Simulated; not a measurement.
Reactions of `O[SiH]([SiH3])[SeH]`.

Computed with an electronic-structure code on PBE0-D4/def2-TZVP structures; ΔE is electronic, products minus reactants. CCSD(T)/CBS is the MP2 limit (def2-TZVPP, def2-QZVPP) plus CCSD(T) − MP2 in def2-TZVPP, frozen cores. This one scheme is used for every species. DFT in def2-TZVPP. B3LYP here is the variant with VWN-RPA as its local correlation; programs differ in this. Elements past krypton have def2 core potentials. For Se, Te outer-core shells are correlated without core-valence functions, which leaves a few kJ/mol of doubt a bond. Scalar relativity is left out up to krypton. One conformer a species, not always the lowest.

```csv
reaction,CCSD(T)/CBS(def2) (eV)
`O[SiH]([SiH3])[SeH]` + `C=NCS` → `C=NCS[SiH3]` + `O[SiH2][SeH]`,-0.61
`O[SiH]([SiH3])[SeH]` + `BNC=C` → `BN([SiH3])C=C` + `O[SiH2][SeH]`,?
`O[SiH]([SiH3])[SeH]` + H₂ → `[SiH3][SiH2][SeH]` + H₂O,?
`O[SiH]([SiH3])[SeH]` + `N=C(O)[SiH3]` → `N=C(O)[SiH2][SeH]` + `O[SiH2][SiH3]`,0.30
`O[SiH]([SiH3])[SeH]` + CH₄ → `C[SiH]([SiH3])[SeH]` + H₂O,0.95
`O[SiH]([SiH3])[SeH]` + H₂ → `O[SiH2][SeH]` + SiH₄,-0.21
`O[SiH]([SiH3])[SeH]` + H₂Te → `O[SiH]([SiH3])[TeH]` + H₂Se,0.00
`O[SiH]([SiH3])[SeH]` + trifluoromethane → `FC(F)(F)[SeH]` + `O[SiH2][SiH3]`,?
`O[SiH]([SiH3])[SeH]` + `[CH3][AlH][OH]` → `[CH3][Al]([OH])[SeH]` + `O[SiH2][SiH3]`,-0.52
`O[SiH]([SiH3])[SeH]` + `CC(C)S` → `CC(C)S[SiH3]` + `O[SiH2][SeH]`,-0.58
```

**Question.** Fill in the missing values. (An estimate is asked.)

**Answer.** The calculation gave: `O[SiH]([SiH3])[SeH]` + `BNC=C` → `BN([SiH3])C=C` + `O[SiH2][SeH]`: -0.34 eV; `O[SiH]([SiH3])[SeH]` + H₂ → `[SiH3][SiH2][SeH]` + H₂O: +0.71 eV; `O[SiH]([SiH3])[SeH]` + trifluoromethane → `FC(F)(F)[SeH]` + `O[SiH2][SiH3]`: +1.50 eV.

Largest T1 diagnostic: 0.014, for `N=C(O)[SiH3]`.

Wall-clock times of runs on species here (2 to 15 atoms): PBE0-D4/def2-TZVPP single point (24 runs), 0.05 to 6.5 s each on 2 to 4 threads, plus one NVIDIA H100 GPU for 2 of the runs; PBE0-D4/def2-TZVP vibrational analysis (20 runs), 0.15 s to 3.5 min each on 2 to 4 threads, plus one NVIDIA H100 GPU for one of the runs. They ran on various AMD EPYC, Arm Neoverse and Intel Xeon processors (where recorded). Some hosts and some GPUs were shared, and the program was a development build.
